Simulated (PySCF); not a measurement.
Compound: W(NCMe)(CO)5, C7H3NO5W (singlet state).
SMILES: `CC#[N]->[W](<-[C-]#[O+])(<-[C-]#[O+])(<-[C-]#[O+])(<-[C-]#[O+])<-[C-]#[O+]`

The closed-shell ground state was solved at several levels (PySCF, density fitting, gas phase). Isolated species at its PBE0-D3(BJ)/def2-SVP geometry, gas phase. Atoms past krypton carry effective core potentials; spin–orbit coupling is left out.

| level | basis functions | HOMO (eV) | LUMO (eV) | gap (eV) | dipole (D) |
| --- | --- | --- | --- | --- | --- |
| PBE0/pcSseg-1 (def2-TZVP on W) | 276 | -6.12 | -1.64 | 4.48 | 8.22 |
| KT2/pcSseg-1 (def2-TZVP on W) | 276 | -5.44 | -2.50 | 2.94 | 7.81 |

**Question.** What might CAM-B3LYP/def2-SVPD (334 basis functions) give for the same quantities?

**Answer.** HOMO -7.13 eV, LUMO -0.70 eV, gap 6.43 eV, dipole 8.55 D.

**Question.** Over all these levels, which gives the widest orbital gap and which the narrowest?

**Answer.** CAM-B3LYP/def2-SVPD (range-separated hybrid) has the widest, 6.43 eV, and KT2/pcSseg-1 (def2-TZVP on W) (GGA) the narrowest, 2.94 eV. Functional and basis both differ between the two, so the spread mixes both effects.

**Question.** How far do the dipole and the HOMO energy spread over the levels?

**Answer.** The dipole runs from 7.81 to 8.55 D (mean 8.19 D) and the HOMO from -7.13 to -5.44 eV.

Wall-clock times with 17 atoms in the input: KT2/pcSseg-1 W:def2-TZVP NMR shielding, 2.4 min; PBE0/pcSseg-1 W:def2-TZVP NMR shielding, 3.1 min; TDDFT CAM-B3LYP/def2-SVPD, 5.4 min. They ran on 2 threads of Intel Xeon at 2.5 GHz. This isn't a like-for-like benchmark. The hosts were shared with other jobs, which can slow a run.
